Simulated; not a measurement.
The thorium ion Th6+, configuration [Hg] 6p4.

Method: Dirac Kohn-Sham, exchange-only PBE, spin-unpolarised, spherical densities, finite nucleus; open shells fill j = l - 1/2 first; Fermi nuclear charge, rms radius 5.7848 fm; computed with a radial shooting solver on a logarithmic mesh with Libxc functionals.

Energy parts (eV):
total: -721364.78
kinetic: 872526.74
electron-nucleus: -1846359.67
Hartree: 264766.35
exchange: -12298.20

Orbitals (lengths in bohr, moments of r in powers of bohr):
orbital  occ.  eigenvalue (eV)      <r>      <r^2>
1s1/2       2        -109727.3  0.01411  0.0002787
2s1/2       2        -20376.95  0.05847   0.004121
2p1/2       2        -19655.19  0.04746   0.002849
2p3/2       4        -16222.45  0.05741   0.004017
3s1/2       2        -5151.557   0.1521    0.02664
3p1/2       2        -4819.591   0.1430    0.02397
3p3/2       4        -4033.406   0.1610    0.03013
3d3/2       4        -3496.625   0.1390    0.02267
3d5/2       6        -3335.239   0.1443    0.02432
4s1/2       2        -1339.967   0.3316     0.1243
4p1/2       2        -1190.685   0.3303     0.1243
4p3/2       4        -988.0204   0.3663     0.1525
4d3/2       4        -747.1727   0.3643     0.1530
4d5/2       6        -709.6714   0.3752     0.1621
4f5/2       6        -393.7473   0.3675     0.1587
4f7/2       8        -384.1836   0.3730     0.1634
5s1/2       2        -341.6067   0.6977     0.5442
5p1/2       2        -284.5909   0.7278     0.5948
5p3/2       4        -237.9781   0.8062     0.7292
5d3/2       4        -154.0392   0.9086     0.9362
5d5/2       6        -147.1219   0.9359     0.9932
6s1/2       2        -102.3574    1.486      2.453
6p1/2       2         -84.7647    1.622      2.930
6p3/2       2         -75.3992    1.787      3.551

The highest occupied level is 6p3/2 at -75.399 eV. The density falls to 0.001 e/bohr^3 at r = 3.23 bohr. For comparison, the ionisation energy in NIST's Atomic Spectra Database is 82 eV (theoretical). In exact Kohn-Sham theory the highest level is minus the ionisation energy, but local and semilocal functionals leave it too shallow, through self-interaction and a potential that decays too fast; potentials with the right tail come closer. The electron density at the nucleus is 5.217e+06 e/bohr^3. Summed over all electrons, <r^2> = 38.20 bohr^2, which gives a Langevin (diamagnetic) susceptibility term of -30.3 x 10^-6 cm^3/mol.

Beside tabulated values, note that spin-unpolarised runs miss the spin-polarisation part of the exchange energy of open shells.

Time and hardware: the calculation behind this took 0.15 s on one thread (processor not recorded).
